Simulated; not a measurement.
## Nudged elastic band run: BrClH4Sn

Input:

```yaml
crystal:
  periodic: [false, false, false]
  atoms:
    - { symbol: Sn, position_ang: [-0.336627, -0.280461, -0.03656] }
    - { symbol: H, position_ang: [-0.766673, -0.506308, 1.601652] }
    - { symbol: Cl, position_ang: [2.062118, -0.181632, -0.071732] }
    - { symbol: H, position_ang: [-0.871005, 1.197857, -0.705891] }
    - { symbol: H, position_ang: [-0.71566, -1.63254, -1.017922] }
    - { symbol: Br, position_ang: [1.359092, 2.787291, 2.096881] }
    - { symbol: H, position_ang: [1.976754, 1.743993, 1.318573] }
basis:
  gaussian: { orbitals: def2-SVP }
hamiltonian:
  xc: b3lyp
  dispersion: d4
neb:
  order_check: false
  images: 5
  f_tol: 0.03
  max_iterations: 60
  final_atoms:
    - { symbol: Sn, position_ang: [0.39005058, 0.58356773, -0.684073] }
    - { symbol: H, position_ang: [-0.31109535, -0.41000237, 3.33921793] }
    - { symbol: Cl, position_ang: [2.2803079, -0.19486926, -1.86773734] }
    - { symbol: H, position_ang: [-0.64321355, 1.35030014, -1.81003994] }
    - { symbol: H, position_ang: [-0.23445442, -0.72884833, 0.21385162] }
    - { symbol: Br, position_ang: [1.18688124, 2.32416442, 0.93816344] }
    - { symbol: H, position_ang: [0.0395226, 0.20388765, 3.05561829] }
  initial_path:
    images:
      - { positions_ang: [[-0.336627, -0.280461, -0.03656], [-0.766673, -0.506308, 1.601652], [2.062118, -0.181632, -0.071732], [-0.871005, 1.197857, -0.705891], [-0.71566, -1.63254, -1.017922], [1.359092, 2.787291, 2.096881], [1.976754, 1.743993, 1.318573]] }
      - { positions_ang: [[-0.20414674, -0.18490399, -0.04132554], [-0.57596535, -0.34679135, 1.74216998], [2.17954799, -0.11222997, -0.23762439], [-0.81037063, 1.27610196, -0.7051539], [-0.70190057, -1.55723278, -0.92807021], [1.3867087, 2.61875004, 1.75617415], [1.4341256, 1.43450609, 1.59883091]] }
      - { positions_ang: [[-0.07166647, -0.08934698, -0.04609108], [-0.3852577, -0.1872747, 1.88268796], [2.29697798, -0.04282793, -0.40351677], [-0.74973627, 1.35434691, -0.70441679], [-0.68814114, -1.48192555, -0.83821843], [1.4143254, 2.45020907, 1.4154673], [0.8914972, 1.12501918, 1.87908881]] }
      - { positions_ang: [[0.06081379, 0.00621003, -0.05085661], [-0.19455005, -0.02775806, 2.02320594], [2.41440797, 0.0265741, -0.56940916], [-0.6891019, 1.43259187, -0.70367969], [-0.67438171, -1.40661833, -0.74836664], [1.44194211, 2.28166811, 1.07476045], [0.3488688, 0.81553227, 2.15934672]] }
      - { positions_ang: [[0.17055939, 0.1986626, -0.26192874], [-0.23339849, -0.15517283, 2.4618766], [2.36970795, -0.04724035, -1.00218522], [-0.67380578, 1.40516129, -1.07246644], [-0.52773928, -1.180695, -0.42762722], [1.35692182, 2.29583355, 1.02922811], [0.2457534, 0.61165073, 2.45810391]] }
      - { positions_ang: [[0.28030498, 0.39111516, -0.47300087], [-0.27224692, -0.2825876, 2.90054727], [2.32500793, -0.1210548, -1.43496128], [-0.65850966, 1.37773072, -1.44125319], [-0.38109685, -0.95477166, -0.1068878], [1.27190153, 2.30999899, 0.98369578], [0.142638, 0.40776919, 2.7568611]] }
      - { positions_ang: [[0.39005058, 0.58356773, -0.684073], [-0.31109535, -0.41000237, 3.33921793], [2.2803079, -0.19486926, -1.86773734], [-0.64321355, 1.35030014, -1.81003994], [-0.23445442, -0.72884833, 0.21385162], [1.18688124, 2.32416442, 0.93816344], [0.0395226, 0.20388765, 3.05561829]] }
```

Command:

```bash
$ dft run input.yaml --threads 2 --pin off --max-ram 3072MiB --backend cpu --events-out ev --progress --plain --runs-dir out
```

Output, in part (warnings, iteration lines, the closing report on the highest movable image, with atoms numbered from 0):

```
NEB end point (image 0): max|allowed force component| = 7.029e-3 eV/Å (the criterion of neb.relax_end_points is 1.000e-2)
NEB end point (image 6): max|allowed force component| = 1.032e-2 eV/Å (the criterion of neb.relax_end_points is 1.000e-2)
NEB iter   1: max|band force component| = 1.108e1 eV/Å  barrier→ = 2.6819 eV  barrier← = 3.2816 eV  Δτ_max = 0.2000 Å  (184 SCF iters)
NEB iter   2: max|band force component| = 2.757e0 eV/Å  barrier→ = 2.0778 eV  barrier← = 2.6776 eV  Δτ_max = 0.2000 Å  (141 SCF iters)
NEB iter   3: max|band force component| = 1.722e0 eV/Å  barrier→ = 1.5724 eV  barrier← = 2.1721 eV  Δτ_max = 0.2000 Å  (139 SCF iters)
NEB iter   4: max|band force component| = 2.240e0 eV/Å  barrier→ = 2.0342 eV  barrier← = 2.6339 eV  Δτ_max = 0.0994 Å  (137 SCF iters)
NEB iter   5: max|band force component| = 1.928e0 eV/Å  barrier→ = 1.6841 eV  barrier← = 2.2838 eV  Δτ_max = 0.0993 Å  (143 SCF iters)
NEB iter   6: max|band force component| = 4.456e-1 eV/Å  barrier→ = 1.5127 eV  barrier← = 2.1124 eV  CI = image 3  Δτ_max = 0.1299 Å  (138 SCF iters)
NEB iter   7: max|band force component| = 2.268e-1 eV/Å  barrier→ = 1.4528 eV  barrier← = 2.0526 eV  CI = image 3  Δτ_max = 0.1290 Å  (128 SCF iters)
NEB iter   8: max|band force component| = 4.948e-1 eV/Å  barrier→ = 1.4269 eV  barrier← = 2.0267 eV  CI = image 3  Δτ_max = 0.0465 Å  (134 SCF iters)
NEB iter   9: max|band force component| = 1.498e-1 eV/Å  barrier→ = 1.4232 eV  barrier← = 2.0229 eV  CI = image 3  Δτ_max = 0.0487 Å  (139 SCF iters)
NEB iter  10: max|band force component| = 5.112e-2 eV/Å  barrier→ = 1.4206 eV  barrier← = 2.0203 eV  CI = image 3  Δτ_max = 0.0649 Å  (134 SCF iters)
NEB iter  11: max|band force component| = 1.312e-1 eV/Å  barrier→ = 1.4200 eV  barrier← = 2.0198 eV  CI = image 3  Δτ_max = 0.0326 Å  (139 SCF iters)
NEB iter  12: max|band force component| = 2.661e-2 eV/Å  barrier→ = 1.4185 eV  barrier← = 2.0183 eV  CI = image 3  Δτ_max = 0.0531 Å  (133 SCF iters)
NEB iter  13: max|band force component| = 7.436e-2 eV/Å  barrier→ = 1.4160 eV  barrier← = 2.0157 eV  CI = image 3  Δτ_max = 0.0266 Å  (29 SCF iters)
NEB iter  14: max|band force component| = 8.162e-2 eV/Å  barrier→ = 1.4150 eV  barrier← = 2.0147 eV  CI = image 3  Δτ_max = 0.0530 Å  (135 SCF iters)
NEB iter  15: max|band force component| = 7.022e-2 eV/Å  barrier→ = 1.4139 eV  barrier← = 2.0137 eV  CI = image 3  Δτ_max = 0.0529 Å  (137 SCF iters)
NEB iter  16: max|band force component| = 5.386e-2 eV/Å  barrier→ = 1.4132 eV  barrier← = 2.0129 eV  CI = image 3  Δτ_max = 0.0529 Å  (157 SCF iters)
NEB iter  17: max|band force component| = 4.362e-2 eV/Å  barrier→ = 1.4126 eV  barrier← = 2.0123 eV  CI = image 3  Δτ_max = 0.0530 Å  (139 SCF iters)
NEB iter  18: max|band force component| = 3.463e-2 eV/Å  barrier→ = 1.4124 eV  barrier← = 2.0121 eV  CI = image 3  Δτ_max = 0.1052 Å  (143 SCF iters)
NEB iter  19: max|band force component| = 5.462e-2 eV/Å  barrier→ = 1.4124 eV  barrier← = 2.0121 eV  CI = image 3  Δτ_max = 0.0529 Å  (137 SCF iters)
NEB iter  20: max|band force component| = 2.838e-2 eV/Å  barrier→ = 1.4121 eV  barrier← = 2.0119 eV  CI = image 3  Δτ_max = 0.0000 Å  (256 SCF iters)
Total energy: -88455.80117685 eV, -3250.6907357536 hartree
Atom 0 at     0.203398     0.139534    -0.125085 Å, force    -0.009452    -0.006970    -0.002738 eV/Å
Atom 1 at    -0.378131     0.169586     1.764626 Å, force     0.004753     0.008508     0.003870 eV/Å
Atom 2 at     2.347063    -0.161365    -1.080177 Å, force     0.006132     0.006595     0.001690 eV/Å
Atom 3 at    -0.716989     1.376161    -0.849980 Å, force     0.002935     0.003021     0.000041 eV/Å
Atom 4 at    -0.394045    -1.475190    -0.208017 Å, force    -0.000008     0.001101     0.002519 eV/Å
Atom 5 at     1.434858     2.165199     1.711274 Å, force     0.004678    -0.001010    -0.007486 eV/Å
Atom 6 at     0.211845     0.914275     1.972359 Å, force    -0.009038    -0.011245     0.002105 eV/Å
Dipole moment:    -0.668292    -0.357339    -0.173952 e Å
```

The run converged. The band force fell under the threshold earlier too, but the program's further tests of the path sent the band on. Neighbouring images differ by up to 1.5 eV, so the band resolves the path poorly. A vibrational analysis at the climbing image gives one clearly imaginary mode, 1034i cm⁻¹: a first-order saddle point. The orbitals stay closed-shell, which can raise the energy where a bond breaks towards radicals; this wasn't checked here.

Final band (atoms are numbered from 1 in the order of the input):

```csv
image,path coordinate (Å),energy (eV),Sn1–H2 (Å),Br6–H7 (Å),Sn1–Br6 (Å)
0,0.00,0.00,1.71,1.44,4.10
1,1.14,0.13,1.71,1.43,4.12
2,2.28,0.28,1.73,1.44,3.78
3,3.42,1.41,1.98,1.77,3.00
4,4.56,-0.12,2.66,2.41,2.57
5,5.69,-0.58,3.56,2.99,2.51
6,6.82,-0.60,4.20,3.21,2.51
```

The run took 4.4 min on 2 threads of Arm Neoverse V2, on a shared host, peak memory 0.24 GiB.
